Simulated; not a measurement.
Results of a calculation; reference values are marked as such.
Charge is removed step by step from the 5s down level of the radium ion Ra+, starting from [Kr] 4d10 4f14 5s(up 1, down 1) 5p6 5d10 6s2 6p6 7s1. Code: a radial shooting solver on a logarithmic mesh with Libxc functionals. Model: scalar-relativistic Kohn-Sham, BLYP, spin-polarised, spherical densities, finite nucleus; open shells are filled with parallel spins first (spin-orbit coupling, left out, can overturn this in heavy ions); Fermi nuclear charge, rms radius 5.7211 fm.

removed (e)	E - E(0) (eV)	eigenvalue (eV)	E minus straight line (eV)
0	0.000	-247.61	0.000
0.1	24.836	-249.57	-0.898
0.2	49.869	-251.54	-1.599
0.3	75.098	-253.52	-2.103
0.4	100.53	-255.51	-2.409
0.5	126.15	-257.52	-2.514
0.6	151.98	-259.54	-2.419
0.7	178.02	-261.57	-2.121
0.8	204.25	-263.61	-1.619
0.9	230.69	-265.67	-0.912
1	257.34	-267.73	0.000

Removing the whole electron costs 257.34 eV by Delta-SCF, against 247.61 eV from minus the eigenvalue at the starting occupation. Slater's transition state (half an electron removed) gives 257.52 eV. Integrating minus the eigenvalue over the occupation (Janak's theorem) gives 257.57 eV. In this scalar-relativistic scheme the density is built from large components alone, so the theorem holds only approximately. The mean slope of the eigenvalue, de/dn, is 20.1 eV per electron.

Timing: 11 timed runs behind this took 0.41 to 0.43 s of wall time each (median 0.42 s), on one thread (processor not recorded).
